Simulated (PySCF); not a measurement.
A series of related molecules.

All values: CAM-B3LYP/def2-SVPD (PySCF) at PBE0-D3(BJ)/def2-SVP geometries, gas phase, one conformer each. Core orbitals are frozen in the response; Δα² is half the sum of the squared differences of the principal polarisabilities.

(1) Rank by HOMO–LUMO gap, highest first.
A. `C(=C)Cc1sc(cc1)B(F)F`
B. `O=COc1ccc(B(F)F)s1`
C. `B(F)(F)c1sc(cc1)SC`

Results:

(1) A (7.84 eV), B (7.66 eV), C (6.97 eV).

All values together:

```
              SMILES     formula  μ (D)  HOMO (eV)  LUMO (eV)  α (Å³)  Δα (Å³)  electrons  α per electron (Å³)  ΔSCF removal energy (eV)
  C=CCc1ccc(B(F)F)s1    C7H7BF2S   3.20      -8.41      -0.57   17.02     9.58         88                0.193                         –
    CSc1ccc(B(F)F)s1   C5H5BF2S2   2.80      -7.55      -0.58   16.97    11.76         90                0.189                      8.18
  O=COc1ccc(B(F)F)s1  C5H3BF2O2S   3.92      -8.45      -0.79   14.33     9.54         88                0.163                         –
FB(F)c1ccc(C2CCC2)s1    C8H9BF2S   3.53      -8.26      -0.52   18.24     9.71         96                0.190                         –
```

Conformers: `[CH2:1]=[CH:2][CH2:3][c:4]1[cH:5][cH:6][c:7]([B:8]([F:9])[F:10])[s:11]1` with C1–C2–C3–C4 -121°, C2–C3–C4–C5 105°; `[CH3:1][S:2][c:3]1[cH:4][cH:5][c:6]([B:7]([F:8])[F:9])[s:10]1` with C1–S2–C3–C4 179°; `[O:1]=[CH:2][O:3][c:4]1[cH:5][cH:6][c:7]([B:8]([F:9])[F:10])[s:11]1` with O1–C2–O3–C4 0°, C2–O3–C4–C5 -178°; `[F:1][B:2]([F:3])[c:4]1[cH:5][cH:6][c:7]([CH:8]2[CH2:9][CH2:10][CH2:11]2)[s:12]1` with C6–C7–C8–C9 122°, C7–C8–C9–C10 143°, C8–C9–C10–C11 -20°, C9–C10–C11–C8 20°, C7–C8–C11–C10 -143°.

A dash marks a removal energy that wasn't run or isn't settled.

Timing: 4 timed runs behind this (TDDFT CAM-B3LYP/def2-SVPD; inputs of 14 to 21 atoms) needed 2.7 to 6.9 min of wall time each, on one thread of Arm Neoverse N1 or Arm Neoverse V2. The hosts were shared with other jobs.
